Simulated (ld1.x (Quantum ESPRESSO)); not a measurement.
Scattering properties, ultrasoft potential for Sc (Z = 21)

Sc (Z = 21), ultrasoft, made with ld1.x (Quantum ESPRESSO) 7.5 (PBE, scalar-relativistic). Core [Ar], reference 3d1 4s2 4p0. Waves: 4s (bound): rcut 2.90, rcutus 3.15 bohr; 4s channel at 4.7 Ry: rcut 2.90, rcutus 3.15 bohr; 4p (bound, empty): rcut 3.30, rcutus 4.00 bohr; 4p channel at 0.6 Ry: rcut 3.30, rcutus 4.00 bohr; 3d (bound): rcut 2.80, rcutus 3.20 bohr; 3d channel at 0.1 Ry: rcut 2.80, rcutus 3.20 bohr. Local part: all-electron potential smoothed inside 3.20 bohr (lloc = -1). Core correction: Bessel-smoothed model core inside 2.20 bohr. Augmentation charge: PSQ, radius 2.70 bohr.

The phase is arctan(r·u′/u) with u = r·R(r), unwrapped; energies in Ry, scanned from -2 to 5 Ry. A pole is an energy at which the radial function vanishes at the test radius. The pseudo phase is shifted by a multiple of π to meet the all-electron one at the reference energy, and phase errors are pseudo minus all-electron; the curves can meet again beyond the range given. Levels narrower than the energy grid can be missing from the lists of poles.

| channel | radius (bohr) | reference energy (Ry) | poles, all-electron | poles, pseudo | unbroken range about the reference energy with phases within 0.05 rad | phase error 1 Ry above the reference energy (rad) |
| --- | --- | --- | --- | --- | --- | --- |
| s | 4.37 | -0.31 | 0.07, 2.70 | 0.07, 2.59 | below 0.8 | -0.025 |
| p | 4.37 | -0.11 | 0.52, 3.23 | 0.52, 2.74 | below 1.5 | -0.000 |
| d | 4.37 | -0.24 | -0.19, 1.37, 4.08 | -0.19, 1.39, 4.72 | below 2.1 | +0.003 |

Phases in the p channel:

| E (Ry) | all-electron | pseudo |
| --- | --- | --- |
| -2.00 | 1.397 | 1.396 |
| -1.76 | 1.383 | 1.383 |
| -1.52 | 1.365 | 1.365 |
| -1.28 | 1.342 | 1.341 |
| -1.04 | 1.308 | 1.307 |
| -0.80 | 1.253 | 1.253 |
| -0.56 | 1.148 | 1.147 |
| -0.32 | 0.853 | 0.852 |
| -0.08 | -0.441 | -0.441 |
| 0.16 | -1.303 | -1.303 |
| 0.40 | -1.513 | -1.513 |
| 0.64 | -1.615 | -1.615 |
| 0.88 | -1.695 | -1.695 |
| 1.12 | -1.788 | -1.790 |
| 1.36 | -1.956 | -1.968 |
| 1.60 | -2.490 | -2.622 |
| 1.84 | -3.909 | -4.089 |
| 2.08 | -4.388 | -4.468 |
| 2.32 | -4.537 | -4.596 |
| 2.56 | -4.610 | -4.668 |
| 2.80 | -4.656 | -4.725 |
| 3.04 | -4.690 | -4.787 |
| 3.28 | -4.718 | -4.891 |
| 3.52 | -4.744 | -5.279 |
| 3.76 | -4.771 | -7.291 |
| 4.00 | -4.801 | -7.651 |
| 4.24 | -4.842 | -7.744 |
| 4.48 | -4.904 | -7.790 |
| 4.72 | -5.029 | -7.821 |
| 4.96 | -5.430 | -7.844 |

The run behind this needed 2.5 s of wall time on one thread (processor not recorded).
